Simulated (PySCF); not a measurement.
Isomers of CH8Si3. Isolated molecules, 0 K electronic values unless said otherwise. One relaxed conformer stands for each flexible species; it need not be the lowest. Strings in code marks are SMILES.

The dipole moment from two functionals at the same geometries (PBE0-D3(BJ)/def2-TZVP), both in PySCF: PBE-D3(BJ)/def2-TZVP and ωB97X-D3(BJ)/def2-TZVP. 

```json
[
 {"species": "`[SiH3][Si@@H]1C[SiH2]1`", "PBE-D3(BJ)/def2-TZVP (D)": "0.51", "ωB97X-D3(BJ)/def2-TZVP (D)": "0.36"},
 {"species": "`[SiH3]/C=[SiH]\\[SiH3]`", "PBE-D3(BJ)/def2-TZVP (D)": "1.33", "ωB97X-D3(BJ)/def2-TZVP (D)": "1.73"},
 {"species": "`C1[SiH2][SiH2][SiH2]1`", "PBE-D3(BJ)/def2-TZVP (D)": "0.65", "ωB97X-D3(BJ)/def2-TZVP (D)": "0.55"},
 {"species": "`[SiH](/C)=[SiH]\\[SiH3]`", "PBE-D3(BJ)/def2-TZVP (D)": "1.63", "ωB97X-D3(BJ)/def2-TZVP (D)": "1.66"}
]
```

Over these rows, drawn at random from the members with no instability flagged (it was tested for open shells, ions and some series alone), PBE minus ωB97X-D3(BJ): mean -0.04 D, from -0.40 D to +0.15 D.
